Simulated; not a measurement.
Steps of a relaxation of CH9NOSi2, SMILES `CN([SiH3])[SiH2]O` with RKS PBE-D4/def2-SVP.

```sh
$ dft run in.yaml --threads 4 --pin off --events-out ev --progress --plain --max-ram 10444MiB
```

```yaml
crystal:
  periodic: [false, false, false]
  atoms:
    - {symbol: C, position_ang: [-1.466600, 0.035800, 0.696700]}
    - {symbol: N, position_ang: [-0.372100, -0.081600, -0.248400]}
    - {symbol: Si, position_ang: [0.435800, -1.577900, -0.488600]}
    - {symbol: Si, position_ang: [0.706000, 1.137400, -0.641300]}
    - {symbol: O, position_ang: [1.529900, 1.457900, 0.747400]}
    - {symbol: H, position_ang: [-2.250200, -0.731500, 0.614600]}
    - {symbol: H, position_ang: [-1.124700, 0.065100, 1.711500]}
    - {symbol: H, position_ang: [-1.986700, 0.953900, 0.506500]}
    - {symbol: H, position_ang: [1.004200, -1.690100, -1.896900]}
    - {symbol: H, position_ang: [1.450700, -1.776200, 0.554000]}
    - {symbol: H, position_ang: [-0.553600, -2.688000, -0.310600]}
    - {symbol: H, position_ang: [1.640600, 0.819300, -1.747800]}
    - {symbol: H, position_ang: [-0.080100, 2.280500, -0.979500]}
    - {symbol: H, position_ang: [0.992900, 1.809400, 1.489900]}
basis:
  gaussian: {orbitals: def2-SVP}
hamiltonian: {xc: pbe, dispersion: d4}
relax: {f_tol: 0.03, max_steps: 200}
```

Positions (Å) and forces (eV/Å) along the path, 9 of 18 steps:

```xyz
14
step=1 energy=-20454.7609 eV
C    -1.467    0.036    0.697    0.123   -0.147   -0.909
N    -0.372   -0.082   -0.248   -1.363   -1.629   -0.700
Si    0.436   -1.578   -0.489   -0.341   -1.724   -0.566
Si    0.706    1.137   -0.641    0.408    1.480    0.057
O     1.530    1.458    0.747    1.082    0.691    1.232
H    -2.250   -0.732    0.615    0.078   -0.545   -0.190
H    -1.125    0.065    1.712    0.393   -0.061    1.476
H    -1.987    0.954    0.506   -0.646    1.302   -0.146
H     1.004   -1.690   -1.897    0.004    0.084    0.383
H     1.451   -1.776    0.554    0.748   -0.210    0.334
H    -0.554   -2.688   -0.311   -0.158   -0.174   -0.021
H     1.641    0.819   -1.748    0.189   -0.314    0.058
H    -0.080    2.280   -0.980   -0.822    1.406   -0.571
H     0.993    1.809    1.490    0.305   -0.158   -0.437
14
step=3 energy=-20455.4368 eV
C    -1.461    0.006    0.672    0.428   -0.029   -0.459
N    -0.283   -0.143   -0.242   -0.913    0.020    0.495
Si    0.408   -1.738   -0.464   -0.110   -0.383   -0.022
Si    0.676    1.266   -0.591   -0.031    0.368    0.076
O     1.638    1.741    0.704    0.099    0.129    0.042
H    -2.266   -0.725    0.421    0.188    0.063    0.013
H    -1.199   -0.131    1.748   -0.017    0.010   -0.069
H    -1.903    1.023    0.555    0.064   -0.087    0.016
H     1.023   -1.827   -1.828    0.049   -0.004   -0.063
H     1.472   -2.081    0.545    0.024   -0.058    0.065
H    -0.710   -2.751   -0.333    0.096    0.091   -0.023
H     1.628    0.911   -1.680    0.070   -0.031   -0.042
H    -0.261    2.389   -0.987    0.025   -0.092    0.058
H     1.163    2.072    1.487    0.030    0.001   -0.087
14
step=7 energy=-20455.5163 eV
C    -1.412   -0.038    0.731    0.002   -0.005    0.004
N    -0.236   -0.163   -0.137    0.013    0.021   -0.009
Si    0.381   -1.786   -0.448   -0.039   -0.021    0.003
Si    0.644    1.284   -0.591   -0.003    0.031    0.030
O     1.733    1.877    0.548    0.010    0.002   -0.015
H    -2.191   -0.786    0.464    0.005   -0.014    0.000
H    -1.180   -0.174    1.813    0.007   -0.009   -0.011
H    -1.878    0.965    0.616    0.009    0.000   -0.003
H     1.385   -1.706   -1.562    0.010    0.005    0.025
H     1.031   -2.421    0.758   -0.002    0.002    0.001
H    -0.774   -2.669   -0.844   -0.003   -0.003   -0.008
H     1.491    0.943   -1.773   -0.005    0.009    0.001
H    -0.406    2.333   -0.865    0.000   -0.006   -0.006
H     1.340    2.356    1.298   -0.004   -0.012   -0.013
14
step=9 energy=-20455.5181 eV
C    -1.402   -0.050    0.736   -0.011    0.049   -0.002
N    -0.228   -0.154   -0.137   -0.075   -0.061    0.031
Si    0.370   -1.784   -0.442    0.063    0.015   -0.031
Si    0.637    1.298   -0.596    0.053   -0.062   -0.122
O     1.751    1.886    0.520   -0.023    0.025    0.000
H    -2.177   -0.799    0.461    0.002    0.002    0.003
H    -1.161   -0.202    1.813   -0.008   -0.007    0.016
H    -1.873    0.953    0.639   -0.008   -0.004    0.008
H     1.432   -1.704   -1.499    0.000   -0.011    0.004
H     0.953   -2.430    0.792   -0.014   -0.020    0.009
H    -0.775   -2.652   -0.903    0.008    0.018    0.004
H     1.467    0.962   -1.791   -0.008    0.010   -0.020
H    -0.422    2.339   -0.860    0.000    0.014    0.029
H     1.355    2.352    1.275    0.020    0.033    0.071
14
step=10 energy=-20455.5209 eV
C    -1.401   -0.050    0.741    0.012    0.027   -0.010
N    -0.227   -0.156   -0.136   -0.037   -0.016    0.040
Si    0.376   -1.784   -0.433    0.032   -0.050   -0.016
Si    0.627    1.299   -0.609    0.028    0.005   -0.034
O     1.761    1.889    0.489   -0.029    0.008   -0.005
H    -2.182   -0.790    0.459   -0.003    0.001    0.003
H    -1.159   -0.217    1.816   -0.010    0.000   -0.007
H    -1.864    0.957    0.654    0.002   -0.018    0.006
H     1.488   -1.702   -1.442   -0.029    0.002    0.034
H     0.890   -2.453    0.823   -0.016    0.026   -0.040
H    -0.751   -2.642   -0.958    0.029    0.021    0.007
H     1.429    0.982   -1.829   -0.007    0.000    0.009
H    -0.443    2.339   -0.832    0.003   -0.003    0.002
H     1.383    2.341    1.263    0.024   -0.003    0.010
14
step=12 energy=-20455.5223 eV
C    -1.412   -0.049    0.746    0.011   -0.014   -0.005
N    -0.232   -0.156   -0.121    0.002    0.032    0.012
Si    0.386   -1.779   -0.423   -0.005   -0.035   -0.002
Si    0.614    1.298   -0.617    0.020    0.018    0.030
O     1.782    1.884    0.448   -0.047    0.010    0.013
H    -2.195   -0.783    0.454   -0.001    0.000   -0.001
H    -1.180   -0.225    1.822   -0.002    0.000   -0.010
H    -1.869    0.960    0.663    0.001   -0.002    0.002
H     1.537   -1.672   -1.383   -0.020   -0.002    0.026
H     0.846   -2.465    0.844    0.002    0.022   -0.024
H    -0.710   -2.636   -1.008    0.015    0.014    0.004
H     1.383    0.987   -1.859   -0.002    0.002    0.009
H    -0.462    2.339   -0.810    0.007   -0.011    0.000
H     1.439    2.311    1.253    0.019   -0.035   -0.054
14
step=13 energy=-20455.5226 eV
C    -1.418   -0.051    0.746    0.000   -0.016   -0.002
N    -0.234   -0.154   -0.114    0.010    0.022   -0.007
Si    0.389   -1.775   -0.415    0.014   -0.003   -0.005
Si    0.608    1.300   -0.622    0.016    0.012    0.040
O     1.796    1.879    0.424   -0.049    0.018    0.035
H    -2.201   -0.783    0.446    0.001    0.002   -0.003
H    -1.193   -0.233    1.822    0.001    0.000   -0.002
H    -1.875    0.959    0.667    0.000    0.005   -0.001
H     1.559   -1.661   -1.349   -0.018   -0.002    0.005
H     0.832   -2.460    0.856   -0.014   -0.002   -0.008
H    -0.694   -2.629   -1.030    0.017    0.007    0.017
H     1.359    0.992   -1.876   -0.005    0.001    0.006
H    -0.471    2.340   -0.795    0.005   -0.003   -0.003
H     1.469    2.288    1.247    0.022   -0.041   -0.071
14
step=17 energy=-20455.5235 eV
C    -1.437   -0.053    0.729   -0.004    0.004    0.002
N    -0.239   -0.144   -0.114   -0.010   -0.014    0.008
Si    0.406   -1.761   -0.390   -0.002    0.009    0.006
Si    0.594    1.310   -0.629    0.008    0.007   -0.011
O     1.827    1.857    0.381   -0.023    0.013    0.039
H    -2.221   -0.770    0.397    0.004    0.004    0.002
H    -1.231   -0.265    1.804   -0.001    0.001   -0.007
H    -1.883    0.963    0.669    0.002   -0.005    0.001
H     1.580   -1.643   -1.316    0.004   -0.001   -0.002
H     0.841   -2.425    0.894    0.002    0.000   -0.002
H    -0.661   -2.636   -1.000   -0.001   -0.004   -0.002
H     1.300    1.027   -1.914   -0.002    0.003    0.003
H    -0.485    2.357   -0.750    0.004   -0.003    0.000
H     1.535    2.197    1.246    0.019   -0.013   -0.036
14
step=18 energy=-20455.5235 eV
C    -1.442   -0.052    0.726    0.002   -0.002    0.001
N    -0.242   -0.143   -0.114   -0.005   -0.007    0.005
Si    0.408   -1.759   -0.386    0.003    0.000    0.002
Si    0.592    1.311   -0.629    0.009    0.009   -0.003
O     1.831    1.851    0.376   -0.018    0.004    0.020
H    -2.227   -0.765    0.389    0.002    0.002    0.001
H    -1.239   -0.269    1.801   -0.001    0.001   -0.006
H    -1.884    0.965    0.669    0.001   -0.003    0.000
H     1.582   -1.639   -1.313   -0.001    0.002   -0.001
H     0.851   -2.418    0.899   -0.003    0.002   -0.002
H    -0.654   -2.641   -0.993    0.000    0.002    0.001
H     1.292    1.032   -1.919   -0.002    0.000    0.003
H    -0.486    2.359   -0.743    0.003   -0.003    0.001
H     1.546    2.182    1.246    0.011   -0.008   -0.023
```

Run time 29 s (4 threads of an Arm Neoverse V1 on a shared host); peak host memory 0.15 GiB.
